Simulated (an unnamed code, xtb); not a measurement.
One start, two levels: Re(O)3(Me) (intended: SMILES [CH3][Re](=[O])(=[O])=[O]), torsions set: O2-Re1-C5-H6 = 60 deg.

```xyz
8

Re     0.7382    -0.0863    -0.8993
O     -0.3242     0.4615    -2.0382
O      1.8666     0.9542    -0.2869
O      0.9865    -1.7132    -0.7568
C     -0.6491     0.0751     0.7895
H     -1.5171    -0.5589     0.6034
H     -0.9632     1.1166     0.8916
H     -0.1378    -0.2490     1.6966
```
Charge 0, spin multiplicity 1.

With GFN2-xTB (xtb 6.7.1) the first stationary point (minimum) lies 0.01 kcal/mol below the start; the intended bonds are there; point group C3v.

What does PBE0-D3(BJ)/def2-TZVP with def2 ECPs, restricted in the unnamed code give from the same start?

The same connectivity: the first stationary point (minimum) lies 17.1 kcal/mol below the start; the intended bonds are there; point group C3v.
Bonds (Å): Re1–O2 1.696, Re1–O3 1.696, Re1–O4 1.696, Re1–C5 2.074, C5–H6 1.092, C5–H7 1.092, C5–H8 1.092; angles (°): O2–Re1–O3 112.8, O2–Re1–O4 112.8, O2–Re1–C5 105.9, O3–Re1–O4 112.8, O3–Re1–C5 105.9, O4–Re1–C5 105.9, Re1–C5–H6 109.0, Re1–C5–H7 109.0, Re1–C5–H8 109.0, H6–C5–H7 109.9, H6–C5–H8 109.9, H7–C5–H8 109.9. Spin–orbit coupling is left out, which matters for heavy atoms. Bonds are judged by distance (1.2 times the sum of covalent radii, 1.32 for bridging hydrogen, 1.5 where pieces are held stiffly; atoms across a flat four-ring of two O, N, S or halogen bridges, and doubly bridged s-block atoms, are not joined).
